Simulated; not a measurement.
A geometry optimisation was started from the structure below. BClH (intended: SMILES [BH]Cl), positions of B1 and Cl2 exchanged.

```xyz
3

B      1.3483    -0.1522    -0.0014
Cl    -0.2090     0.4301     0.0267
H     -1.1394    -0.2780    -0.0253
```
Charge 0, spin multiplicity 2.

### Question
Describe the outcome of relaxing it with frozen-core CCSD(T)/def2-TZVP, unrestricted.

### Answer
After 37 energy evaluations the energy has fallen by 36.8 kcal/mol and it ends as a complex of ClH + B (closest contact B1···H3 2.4 Å). Against the start: No longer counted as bonds: B1–Cl2 (1.66 → 3.73 Å). The end point (C∞v): minimum of the loosely bound pieces.

Final geometry:
```xyz
3

B      1.8917    -0.8067    -0.0406
Cl    -1.5389     0.6582     0.0332
H     -0.3529     0.1484     0.0074
```

Another start of this set ends 77.9 kcal/mol lower at this level (the intended structure, SMILES [BH]Cl; Cs). At the end point <S²> of the reference = 0.76. Which piece holds the spin is not read from the run. Distances between the pieces and their soft modes are only loosely converged. Bonds are judged by distance (1.2 times the sum of covalent radii, 1.32 for bridging hydrogen, 1.5 where pieces are held stiffly; atoms across a flat four-ring of two O, N, S or halogen bridges, and doubly bridged s-block atoms, are not joined).
